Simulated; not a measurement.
Pa3+, configuration [Xe] 4f14 5d10 5f2 6s1 6p6 6f1 (not the ground configuration).

Calculated with a radial shooting solver on a logarithmic mesh with Libxc functionals: scalar-relativistic Kohn-Sham, PW91, spin-polarised, spherical densities, finite nucleus; open shells are filled with parallel spins first (spin-orbit coupling, left out, can overturn this in heavy ions); Fermi nuclear charge, rms radius 5.6995 fm.

Energy parts (eV):
total: -739858.19
kinetic: 865142.12
electron-nucleus: -1865753.93
Hartree: 273372.27
exchange-correlation: -12618.65

Orbitals (lengths in bohr, moments of r in powers of bohr; <r^-3> diverges for s and p1/2):
| orbital | occ. | eigenvalue (eV) | <r^-3> | <r^4> | <r^2> |
|---|---|---|---|---|---|
| 1s up | 1 | -112927.9 | - | 2.077e-07 | 0.0002701 |
| 1s down | 1 | -112927.9 | - | 2.077e-07 | 0.0002701 |
| 2s up | 1 | -21054.38 | - | 0.00002860 | 0.004041 |
| 2s down | 1 | -21054.34 | - | 0.00002860 | 0.004041 |
| 2p up | 3 | -17574.71 | 45350 | 0.00002573 | 0.003591 |
| 2p down | 3 | -17574.67 | 45350 | 0.00002573 | 0.003591 |
| 3s up | 1 | -5318.670 | - | 0.001010 | 0.02588 |
| 3s down | 1 | -5318.447 | - | 0.001010 | 0.02588 |
| 3p up | 3 | -4349.359 | 10950 | 0.001194 | 0.02762 |
| 3p down | 3 | -4349.130 | 10950 | 0.001194 | 0.02762 |
| 3d up | 5 | -3490.924 | 1229 | 0.0009207 | 0.02299 |
| 3d down | 5 | -3490.739 | 1230 | 0.0009206 | 0.02298 |
| 4s up | 1 | -1367.943 | - | 0.02055 | 0.1199 |
| 4s down | 1 | -1367.755 | - | 0.02055 | 0.1199 |
| 4p up | 3 | -1050.946 | 2861 | 0.02840 | 0.1395 |
| 4p down | 3 | -1050.772 | 2861 | 0.02839 | 0.1395 |
| 4d up | 5 | -726.0510 | 291.9 | 0.03591 | 0.1526 |
| 4d down | 5 | -725.8600 | 291.9 | 0.03589 | 0.1526 |
| 4f up | 7 | -379.9084 | 64.76 | 0.04253 | 0.1538 |
| 4f down | 7 | -379.6500 | 64.76 | 0.04245 | 0.1538 |
| 5s up | 1 | -325.2413 | - | 0.3798 | 0.5203 |
| 5s down | 1 | -324.4690 | - | 0.3776 | 0.5190 |
| 5p up | 3 | -228.0011 | 664.1 | 0.6265 | 0.6620 |
| 5p down | 3 | -226.9677 | 667.6 | 0.6206 | 0.6592 |
| 5d up | 5 | -124.2163 | 54.67 | 1.310 | 0.9312 |
| 5d down | 5 | -122.7770 | 55.22 | 1.292 | 0.9246 |
| 5f up | 2 | -32.1462 | 5.455 | 10.19 | 2.337 |
| 5f down | 0 | -30.2741 | 5.463 | 10.87 | 2.389 |
| 6s up | 1 | -75.7342 | - | 8.375 | 2.440 |
| 6s down | 0 | -73.6189 | - | 8.554 | 2.461 |
| 6p up | 3 | -51.1527 | 120.3 | 17.49 | 3.495 |
| 6p down | 3 | -49.3742 | 116.6 | 18.23 | 3.561 |
| 6d up | 0 | -26.7667 | 7.125 | 66.74 | 6.653 |
| 6d down | 0 | -25.6675 | 6.674 | 69.63 | 6.839 |
| 6f up | 1 | -11.5103 | 0.4894 | 861.0 | 24.40 |
| 7s up | 0 | -24.8914 | - | 182.4 | 11.47 |
| 7s down | 0 | -24.1289 | - | 173.7 | 11.31 |

The highest occupied level is 6f up at -11.510 eV. The configuration is held as typed, so some empty levels lie below it. The electron density at the nucleus is 6.297e+06 e/bohr^3 (large components only).

Cost: the run behind this took 0.37 s of wall time on one thread (processor not recorded).
